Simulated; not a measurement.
Gas-phase electronic energies from the program, PBE0-D4/def2-TZVP geometries. CCSD(T)/CBS is the MP2 limit (def2-TZVPP, def2-QZVPP) plus CCSD(T) − MP2 in def2-TZVPP, frozen cores. This one scheme is used for every species. DFT in def2-TZVPP. B3LYP here is the variant with VWN-RPA as its local correlation; programs differ in this. One conformer a species, not always the lowest.

Reaction (substitution at a C–B bond): `OB(O)CF` + `[CH3][AlH][SH]` → `[CH3][AlH][S]CF` + `OBO`

| level | ΔE (kJ/mol) | difference from CCSD(T)/CBS |
| --- | --- | --- |
| r2SCAN-D4 | 29.3 | -0.1 |
| ωB97M-V | 30.6 | 1.2 |
| B2PLYP | 29.6 | 0.2 |
| PBE | 25.6 | -3.8 |
| r2SCAN | 29.6 | 0.2 |
| B3LYP | 30.7 | 1.3 |
| HF/def2-TZVPP | 38.2 | 8.8 |
| SCS-MP2/def2-QZVPP | 27.3 | -2.1 |
| HF/CBS(def2) | 37.7 | 8.3 |
| CCSD/CBS(def2) | 32.6 | 3.2 |
| CCSD(T)/CBS | 29.4 | 0 |

Largest T1 diagnostic among the species: 0.013.

In def2-TZVPP, CCSD(T) changes the Hartree–Fock value by −6.4 kJ/mol (the triples alone add −3.2 kJ/mol) and MP2 changes it by −10.1 kJ/mol. From PBE to PBE0 (25 % exact exchange), in def2-TZVPP and without D4, ΔE moves by +4.7 kJ/mol.

CCSD(T)/CBS has its own doubt, a few kJ/mol and more with outer-core shells, so smaller differences from it don't rank the levels.

Wall times of runs on species here (6 to 11 atoms): PBE0-D4/def2-TZVPP single point (4 runs), 3 to 4.9 s each on 2 to 4 threads; PBE0-D4/def2-TZVP vibrational analysis (2 runs), 2.3 to 2.4 min each on 2 threads. They ran on AMD EPYC 7R13 or Arm Neoverse V1 (where recorded). Some hosts were shared, and the program was a development build.
